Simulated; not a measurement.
Reaction (formal exchange of groups at a C–C bond): `COC(=O)CC#N` + CH₄ → `CCC(=O)OC` + `C#N`

Computed with an electronic-structure code on PBE0-D4/def2-TZVP structures; ΔE is electronic, products minus reactants. CCSD(T)/CBS adds triple-zeta CCSD(T) − MP2 to the extrapolated MP2 energy (def2 sets, frozen cores). This one scheme is used for every species. DFT in def2-TZVPP. HSE06 is defined as in plane-wave codes. Each species was taken in one conformer, which may not be the lowest.

`COC(=O)CC#N`:

```xyz
12

C     0.582   -1.461    1.309
O    -0.078   -0.370    0.665
C     0.412   -0.026   -0.516
O     1.341   -0.551   -1.062
C    -0.330    1.143   -1.139
C    -1.490    1.626   -0.414
N    -2.414    2.024    0.139
H     1.631   -1.219    1.483
H     0.059   -1.605    2.250
H     0.521   -2.358    0.692
H    -0.624    0.842   -2.148
H     0.391    1.956   -1.259
```

CH₄:

Cartesian coordinates in Å:
```
C 0.000 0.000 0.000
H 0.320 0.645 0.818
H -1.060 -0.228 0.111
H 0.575 -0.926 0.021
H 0.165 0.508 -0.949
```

`CCC(=O)OC`:

```xyz
14

C    -1.802    1.047    0.946
C    -0.308    0.882    0.765
C     0.048   -0.218   -0.195
O    -0.734   -0.908   -0.792
O     1.378   -0.342   -0.314
C     1.816   -1.359   -1.207
H    -2.254    0.131    1.329
H    -2.016    1.856    1.647
H    -2.288    1.277   -0.003
H     0.192    0.665    1.714
H     0.158    1.801    0.396
H     2.903   -1.324   -1.188
H     1.461   -2.338   -0.880
H     1.446   -1.172   -2.216
```

`C#N`:

Z-matrix (Å, degrees):
```
C
N 1 1.146
H 1 1.069 2 180.0
```

Is it downhill or uphill in electronic energy at CCSD(T)/CBS, and by how much? (An estimate is asked.)

The calculation gave: Uphill: ΔE = +4.2 kcal/mol.

What do these levels give: BLYP-D4, PBE0-D4, HSE06-D4, revPBE, r2SCAN, HF/def2-SVP, CCSD/def2-SVP, HF/def2-TZVPP, SCS-MP2/def2-TZVPP, HF/def2-QZVPP, MP2/def2-QZVPP, SCS-MP2/def2-QZVPP? (An estimate is asked.)

The calculation gave: BLYP-D4 7.0, PBE0-D4 6.7, HSE06-D4 6.7, revPBE 7.7, r2SCAN 7.0, HF/def2-SVP 5.3, CCSD/def2-SVP 4.2, HF/def2-TZVPP 5.0, SCS-MP2/def2-TZVPP 5.1, HF/def2-QZVPP 4.9, MP2/def2-QZVPP 5.2, SCS-MP2/def2-QZVPP 4.9 kcal/mol.

Largest T1 diagnostic among the species: 0.015.

From PBE to PBE0 (25 % exact exchange), in def2-TZVPP and without D4, ΔE moves by −0.7 kcal/mol. Leaving LDA and LC-ωPBE aside and taking each functional with its dispersion term where it has one, the values, not all of them listed here, spread over 2.2 kcal/mol, from ωB97M-V to PBE-D4.

Wall times of runs on species here (3 to 14 atoms): BLYP-D4/def2-TZVPP single point (4 runs), 0.25 to 7 s each on 2 threads, plus one NVIDIA H100 GPU for one of the runs; CCSD(T)/def2-TZVPP single point (4 runs), 0.55 to 18 s each on 2 threads, plus one NVIDIA H100 GPU for 2 of the runs; CCSD(T)/def2-SVP single point (4 runs), 0.2 to 28 s each on 2 threads, plus one NVIDIA H100 GPU for one of the runs; PBE0-D4/def2-TZVP vibrational analysis (4 runs), 1.7 s to 2.5 min each on 2 threads, plus one NVIDIA H100 GPU for 2 of the runs. The processor was AMD EPYC 7R13 (where recorded). Some hosts and some GPUs were shared, so the times are rough. The program was a development build.
